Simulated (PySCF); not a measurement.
Al(CF3)(H)(OH) (CH₂AlF₃O), SMILES [OH][AlH][C](F)(F)F. Atoms are numbered in the order given.

```xyz
8

Al    -0.4597     0.8504     0.9013
C     -0.0595    -0.6186    -0.4235
F     -1.0950    -1.4955    -0.5474
F      1.0235    -1.3616    -0.0663
F      0.1923    -0.1519    -1.6754
H     -1.7962     0.8817     1.7326
O      0.7775     2.0077     1.0152
H      0.8228     2.7929     1.5716
```
Charge 0, spin multiplicity 1.

Geometry: TPSSh-D3(BJ)/def2-SVP. The structure was generated by enumeration; whether it is a known compound was not checked. The values are those of a single conformer.

Calculation: CAM-B3LYP/def2-TZVP run with PySCF.

ESP charges are fitted to the potential on shells at 1.4 to 2.0 van der Waals radii. Atomic charges (e):

| atom | ESP fit | IAO | Mulliken | Löwdin | meta-Löwdin |
|---|---|---|---|---|---|
| Al1 | 0.86 | 1.06 | 0.54 | 0.27 | 0.89 |
| C2 | 0.40 | 0.48 | 0.32 | -0.71 | 0.52 |
| F3 | -0.24 | -0.29 | -0.19 | 0.16 | -0.29 |
| F4 | -0.20 | -0.29 | -0.19 | 0.16 | -0.28 |
| F5 | -0.20 | -0.29 | -0.19 | 0.16 | -0.28 |
| H6 | -0.25 | -0.22 | -0.09 | -0.10 | -0.15 |
| O7 | -0.81 | -0.82 | -0.54 | -0.12 | -0.77 |
| H8 | 0.44 | 0.37 | 0.32 | 0.19 | 0.36 |
